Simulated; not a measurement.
Reactions of C$_{3}$H$_{7}$BF$_{2}$ (`CC(C)B(F)F`).

Calculated with an electronic-structure code (gas phase, PBE0-D4/def2-TZVP geometries, no zero-point term in ΔE). CCSD(T)/CBS adds triple-zeta CCSD(T) − MP2 to the extrapolated MP2 energy (def2 sets, frozen cores). This one scheme is used for every species. DFT in def2-TZVPP. B3LYP here is the variant with VWN-RPA as its local correlation; programs differ in this. Elements past krypton have def2 core potentials. For Br, Ga, In, Se outer-core shells are correlated without core-valence functions, which leaves a few kJ/mol of doubt a bond. Scalar relativity is left out up to krypton. One conformer a species, not always the lowest.

```json
{"reaction": "`CC(C)B(F)F` + `[OH][GaH][OH]` → `CC(C)[O][GaH][OH]` + `FBF`", "CCSD(T)/CBS(def2) (kcal/mol)": "17.1"}
{"reaction": "`CC(C)B(F)F` + `[F][Al]([Cl])[SeH]` → `C[Se][Al]([F])[Cl]` + `CCB(F)F`", "CCSD(T)/CBS(def2) (kcal/mol)": "1.2"}
{"reaction": "`CC(C)B(F)F` + H₂S → `FB(F)S` + propane", "CCSD(T)/CBS(def2) (kcal/mol)": "-13.2"}
{"reaction": "`CC(C)B(F)F` + HBr → `FB(F)Br` + propane", "CCSD(T)/CBS(def2) (kcal/mol)": "-14.3"}
{"reaction": "`CC(C)B(F)F` + `[NH2][InH2]` → `C[NH][InH2]` + `CCB(F)F`", "CCSD(T)/CBS(def2) (kcal/mol)": "?"}
{"reaction": "`CC(C)B(F)F` + `C#CCO` → `C#CCOC` + `CCB(F)F`", "CCSD(T)/CBS(def2) (kcal/mol)": "?"}
{"reaction": "`CC(C)B(F)F` + `N#C[SiH2]Cl` → `N#CB(F)F` + `CC(C)[SiH2]Cl`", "CCSD(T)/CBS(def2) (kcal/mol)": "?"}
{"reaction": "`CC(C)B(F)F` + `C=N[SiH2]N` → `C=N[SiH2]NC` + `CCB(F)F`", "CCSD(T)/CBS(def2) (kcal/mol)": "8.6"}
{"reaction": "`CC(C)B(F)F` + `O=[CH][GaH2]` → `O=CB(F)F` + `C[CH](C)[GaH2]`", "CCSD(T)/CBS(def2) (kcal/mol)": "5.1"}
{"reaction": "`CC(C)B(F)F` + `BNC(C)C` → `BN(C(C)C)C(C)C` + `FBF`", "CCSD(T)/CBS(def2) (kcal/mol)": "13.7"}
```

**Question.** Fill in the missing values. (Best estimate.)

**Answer.** The program gave: `CC(C)B(F)F` + `[NH2][InH2]` → `C[NH][InH2]` + `CCB(F)F`: +9.0 kcal/mol; `CC(C)B(F)F` + `C#CCO` → `C#CCOC` + `CCB(F)F`: +9.9 kcal/mol; `CC(C)B(F)F` + `N#C[SiH2]Cl` → `N#CB(F)F` + `CC(C)[SiH2]Cl`: +2.6 kcal/mol.

Largest T1 diagnostic: 0.017, for `O=[CH][GaH2]`.

Wall times of runs on species here (2 to 24 atoms): PBE0-D4/def2-TZVPP single point (26 runs), 0.25 to 13 s each on 2 to 4 threads, plus one NVIDIA H100 GPU for 2 of the runs; PBE0-D4/def2-TZVP relaxation (26 runs), 0.6 s to 2 min each on 2 to 4 threads, plus one NVIDIA H100 GPU for 2 of the runs; CCSD(T)/def2-TZVPP single point (25 runs), 0.3 s to 11 min each on 2 to 4 threads, plus one NVIDIA H100 GPU for 3 of the runs; PBE0-D4/def2-TZVP vibrational analysis (23 runs), 2.9 s to 3.6 min each on 2 to 4 threads. They ran on various AMD EPYC, Arm Neoverse and Intel Xeon processors (where recorded). Some hosts and some GPUs were shared, and the program was a development build.
